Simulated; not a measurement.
Reactions of CH$_{7}$BOSi (`BO[SiH2]C`).

Computed with an electronic-structure code on PBE0-D4/def2-TZVP structures; ΔE is electronic, products minus reactants. CCSD(T)/CBS is the MP2 limit (def2-TZVPP, def2-QZVPP) plus CCSD(T) − MP2 in def2-TZVPP, frozen cores. This one scheme is used for every species. Functionals use def2-TZVPP. def2 core potentials past Kr. For As, Ge, Sn outer-core shells are correlated without core-valence functions, which leaves a few kJ/mol of doubt a bond. Scalar relativity is left out up to krypton. Each species was taken in one conformer, which may not be the lowest.

```
                                                              reaction  r2SCAN-D4 (kJ/mol)  HF/CBS(def2) (kJ/mol)  PBE-D4 (kJ/mol)
                       `BO[SiH2]C` + `[AsH3]` → `B[AsH2]` + `C[SiH2]O`                 118                    134              114
         `BO[SiH2]C` + `F[SiH2][SiH3]` → `C[SiH2][SiH2][SiH2]F` + `BO`                  74                    116               54
                   `BO[SiH2]C` + `C[SiH2]N` → `BN[SiH2]C` + `C[SiH2]O`                  -2                     11               -6
                               `BO[SiH2]C` + `SS` → `C[SiH2]SS` + `BO`                  22                     53               10
                `BO[SiH2]C` + `[NH2][ZnH]` → `C[SiH2][NH][ZnH]` + `BO`                  21                     34               17
`BO[SiH2]C` + `[F][SnH]([SH])[Cl]` → `C[S][SnH]([F])[Cl]` + `BO[SiH3]`                  63                     60               58
                                 `BO[SiH2]C` + NH₃ → `C[SiH2]N` + `BO`                  43                     52               38
        `BO[SiH2]C` + `C=C[NH][GeH3]` → `B[N]([GeH3])C=C` + `C[SiH2]O`                  -2                     20               -6
                   `BO[SiH2]C` + `B[SiH2]C` → `BB[SiH2]C` + `C[SiH2]O`                 113                    150              105
       `BO[SiH2]C` + `CO[Si](F)(S)Cl` → `CO[Si](F)(Cl)SC` + `BO[SiH3]`                  66                     60               61
```

Give the CCSD(T)/CBS values in the same order. (Best estimate.)

The calculation gave: 117, 81, -2, 25, 22, 59, 45, -9, 127, 63 kJ/mol.

Largest T1 diagnostic: 0.016, for `[NH2][ZnH]`.

Wall times of runs on species here (4 to 14 atoms): PBE0-D4/def2-TZVPP single point (23 runs), 0.35 to 9 s each on 2 to 4 threads, plus one NVIDIA H100 GPU for 4 of the runs; r2SCAN-D4/def2-TZVPP single point (23 runs), 0.65 to 9.5 s each on 2 to 4 threads, plus one NVIDIA H100 GPU for 4 of the runs; CCSD(T)/def2-QZVPP single point (6 runs), 10 s to 2.5 min each on 2 threads, plus one NVIDIA H100 GPU for 2 of the runs; PBE0-D4/def2-TZVP vibrational analysis (19 runs), 4.7 s to 3.8 min each on 2 to 4 threads. They ran on various AMD EPYC, Arm Neoverse and Intel Xeon processors (where recorded). Some hosts and some GPUs were shared with other jobs. The program was a development build.
